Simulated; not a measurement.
Cf+, configuration [Rn] 5f10 7s1 (the NIST ground configuration).

Calculated with a radial shooting solver on a logarithmic mesh with Libxc functionals: Dirac Kohn-Sham, PBEsol, spin-unpolarised, spherical densities, point nucleus; open shells are shared between the two j in proportion to 2j + 1.

Energy parts (hartree):
part                       energy
total                 -33101.0836
kinetic                42279.7174
electron-nucleus      -87056.8446
Hartree                12207.8191
exchange-correlation    -531.7755

Orbitals (lengths in bohr, moments of r in powers of bohr):
| orbital | occ. | eigenvalue (hartree) | <r^4> | <1/r> | <r> |
|---|---|---|---|---|---|
| 1s1/2 | 2 | -4976.518 | 1.381e-07 | 139.0 | 0.01237 |
| 2s1/2 | 2 | -952.5516 | 0.00001813 | 35.62 | 0.05107 |
| 2p1/2 | 2 | -919.9230 | 0.00001018 | 35.44 | 0.04099 |
| 2p3/2 | 4 | -726.2303 | 0.00002158 | 24.53 | 0.05209 |
| 3s1/2 | 2 | -245.3409 | 0.0006444 | 12.83 | 0.1335 |
| 3p1/2 | 2 | -230.5920 | 0.0005408 | 12.71 | 0.1249 |
| 3p3/2 | 4 | -185.2181 | 0.0009330 | 9.806 | 0.1448 |
| 3d3/2 | 4 | -162.6237 | 0.0005804 | 9.712 | 0.1244 |
| 3d5/2 | 6 | -153.7847 | 0.0006752 | 9.170 | 0.1301 |
| 4s1/2 | 2 | -64.88838 | 0.01268 | 5.501 | 0.2884 |
| 4p1/2 | 2 | -58.13986 | 0.01272 | 5.380 | 0.2858 |
| 4p3/2 | 4 | -45.93320 | 0.02068 | 4.385 | 0.3241 |
| 4d3/2 | 4 | -35.43330 | 0.02089 | 4.212 | 0.3183 |
| 4d5/2 | 6 | -33.24624 | 0.02377 | 4.021 | 0.3294 |
| 4f5/2 | 6 | -19.40810 | 0.02276 | 3.778 | 0.3132 |
| 4f7/2 | 8 | -18.80867 | 0.02420 | 3.706 | 0.3185 |
| 5s1/2 | 2 | -14.95472 | 0.2111 | 2.486 | 0.5893 |
| 5p1/2 | 2 | -12.21533 | 0.2465 | 2.370 | 0.6087 |
| 5p3/2 | 4 | -9.10659 | 0.4067 | 1.991 | 0.6897 |
| 5d3/2 | 4 | -5.14019 | 0.6420 | 1.771 | 0.7581 |
| 5d5/2 | 6 | -4.67927 | 0.7448 | 1.694 | 0.7862 |
| 6s1/2 | 2 | -2.30474 | 5.248 | 1.032 | 1.304 |
| 6p1/2 | 2 | -1.50277 | 8.687 | 0.9106 | 1.459 |
| 6p3/2 | 4 | -1.02605 | 17.85 | 0.7433 | 1.736 |
| 5f5/2 | 4.28571 | -0.42221 | 7.083 | 1.153 | 1.174 |
| 5f7/2 | 5.71429 | -0.36270 | 8.954 | 1.114 | 1.222 |
| 7s1/2 | 1 | -0.34412 | 305.9 | 0.3517 | 3.562 |

The highest occupied level is 7s1/2 at -9.364 eV. The density falls to 0.001 e/bohr^3 at r = 4.42 bohr. Summed over all electrons, <r^2> = 69.28 bohr^2, which gives a Langevin (diamagnetic) susceptibility term of -54.9 x 10^-6 cm^3/mol.

The calculation behind this took 0.31 s (wall time) on one thread (processor not recorded).
